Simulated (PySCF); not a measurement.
C5H9NOSi.
Z-matrix (Å and degrees, GFN2-xTB geometry), rows numbered from 1:
```
C 
O   1  1.3992
Si  2  1.6131  1  131.23
N   3  1.7530  2  110.54  1    61.27
C   4  1.3715  3  126.00  2    24.04
C   5  1.3605  4  109.61  3   176.60
C   6  1.4156  5  106.85  4    -0.43
C   7  1.3607  6  106.84  5     0.13
H   1  1.0918  2  111.34  3   -47.47
H   1  1.0909  2  107.82  3  -167.42
H   1  1.0922  2  110.33  3    73.48
H   3  1.4533  2   99.19  1   178.92
H   3  1.4628  2  114.18  1   -56.07
H   5  1.0725  4  120.36  3    -3.18
H   6  1.0727  5  126.68  4   179.35
H   7  1.0727  6  126.42  5   179.95
H   8  1.0721  4  120.13  3     3.55
```

Definitions: NICS(0) = −σiso at the ring centroid; NICS(1) = −σiso and NICS(1)zz = −σzz at ±1 Å along the ring normal z. Level: GIAO PBE0/pcSseg-1 (PySCF, non-relativistic, gas phase) on the GFN2-xTB geometry, one conformer.

Ring bond lengths (Å), with Mayer bond orders in brackets: N4–C5 1.371 (1.11), C5–C6 1.361 (1.56), C6–C7 1.416 (1.33), C7–C8 1.361 (1.56), C8–N4 1.370 (1.12).

Q: What do the NICS probes read (ppm)?

A: 
| ring | type | NICS(0) | NICS(1), two faces | NICS(1)zz, two faces | rms pucker (Å) | centre to ring atoms, mean (Å) |
| --- | --- | --- | --- | --- | --- | --- |
| N4–C5–C6–C7–C8 | 5-membered ring with N; formal bonds all aromatic | -12.9 | -11.0 / -11.0 | -29.8 / -29.8 | 0.00 | 1.17 |

Q: What can be read from them?

A: 
- N4–C5–C6–C7–C8: mean NICS(1)zz -29.8 ppm, shielded, aromatic by this magnetic criterion (flat ring, no four-coordinate atom).

Q: How equal are the bonds by HOMA? HOMA takes Krygowski's 1993 parameters.

A: 
- N4–C5–C6–C7–C8: HOMA 0.83; the largest term is that of C6–C7, α(R − Ropt)² = 0.20. The geometric and the magnetic index point the same way.

Q: At the first NICS(1) probe listed for ring N4–C5–C6–C7–C8, 1 Å off the ring, what do the in-plane components average?

A: The isotropic value is a third of the trace: (3 × -11.0 − (-29.8))/2 = -1.6 ppm.

Q: What are the shieldings of the ring atoms and their hydrogens in the same run (means over atoms taken as equivalent)?

A: 
```
   atoms                          environment  σ isotropic (ppm)  principal values of the symmetric part, first atom (ppm)
      N4                pyrrole-type nitrogen               87.8                                         10.5, 61.0, 191.9
 C5 (×2)  aromatic CH next to a ring nitrogen               62.9                                        -20.2, 63.6, 142.7
 C6 (×2)                   aromatic CH carbon               69.2                                        -16.1, 60.5, 163.2
H14 (×2)                    aromatic hydrogen              24.98                                          20.7, 25.6, 28.1
H15 (×2)                    aromatic hydrogen              25.06                                          22.6, 25.6, 26.9
```

Run time: the PBE0/pcSseg-1 NMR shielding run behind this (17 atoms in its input) needed 54 s of wall time on one thread of Arm Neoverse N1, with a peak memory of 0.83 GiB. The host was shared with other jobs.
